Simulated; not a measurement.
The lead ion Pb3+, 79 electrons, occupied as [Xe] 4f14 5d10 6s1 (the NIST ground configuration). Calculated with a radial shooting solver on a logarithmic mesh with Libxc functionals: scalar-relativistic Kohn-Sham, RPBE, spin-unpolarised, spherical densities, point nucleus.

Normalised radial functions P(r) = r R(r), r in bohr:

r,4d,5p,5d
0.001517,0.0001,0.0058,0.0000
0.002056,0.0002,0.0095,0.0001
0.002786,0.0005,0.0155,0.0002
0.003745,0.0011,0.0250,0.0004
0.005076,0.0024,0.0403,0.0009
0.00688,0.0054,0.0640,0.0019
0.009324,0.0119,0.0993,0.0042
0.01254,0.0255,0.1472,0.0090
0.01699,0.0541,0.2094,0.0191
0.02302,0.1107,0.2751,0.0390
0.0312,0.2151,0.3187,0.0757
0.04195,0.3831,0.2971,0.1345
0.05686,0.6270,0.1599,0.2190
0.07706,0.8882,-0.1008,0.3071
0.1044,1.0084,-0.3757,0.3401
0.1404,0.7632,-0.4300,0.2375
0.1903,0.0104,-0.0872,-0.0440
0.2579,-1.0013,0.4640,-0.3819
0.3495,-1.6605,0.6345,-0.4936
0.4699,-1.5616,0.0920,-0.1924
0.6369,-0.9389,-0.7766,0.4010
0.8631,-0.3549,-1.1992,0.8892
1.17,-0.0781,-0.9477,0.9810
1.573,-0.0094,-0.4647,0.7374
2.131,-0.0005,-0.1346,0.3894
2.889,0.0000,-0.0211,0.1394
3.915,0.0000,-0.0015,0.0306
5.263,0.0000,0.0000,0.0035
7.133,0.0000,0.0000,0.0002

4d: eigenvalue -430.76 eV, 1 radial node at r = 0.191 bohr, <r> = 0.431 bohr, 90 % of the charge inside 0.641 bohr. 5p: eigenvalue -114.40 eV, 3 radial nodes at r = 0.0693, 0.200, 0.486 bohr, <r> = 0.976 bohr, 90 % of the charge inside 1.41 bohr. 5d: eigenvalue -49.373 eV, 2 radial nodes at r = 0.183, 0.523 bohr, <r> = 1.27 bohr, 90 % of the charge inside 1.91 bohr.

Timing: the run behind this needed 0.23 s of wall time on one thread (processor not recorded).
